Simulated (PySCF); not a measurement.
O2Si, charge +1, doublet, at a GFN2-xTB geometry of the parent state (a state made from the parent by changing its charge; the spin is typed, not shown lowest).

The PySCF input:
```python
from pyscf import gto, scf, dft

mol = gto.M(
    atom='''
O    -1.386605    0.363772   -0.184258
Si   -0.025576   -0.272681    0.199690
O     1.431363    0.113419   -0.165199
''',
    basis='6-311g**',
    charge=1,
    spin=1,
    verbose=4,
)

mf = dft.UKS(mol)
mf.xc = 'tpss'
mf.kernel()
```

What does this run give for the Mulliken (on the basis functions themselves) charges in atom order, HOMO energy, <S^2>?


```json
{
  "Mulliken (on the basis functions themselves) charges in atom order": "O1 -0.17, Si2 1.33, O3 -0.17",
  "HOMO energy": "-16.21 eV",
  "<S^2>": "0.805"
}
```

These values belong to the state on which the SCF converged, which isn't shown to be the lowest.
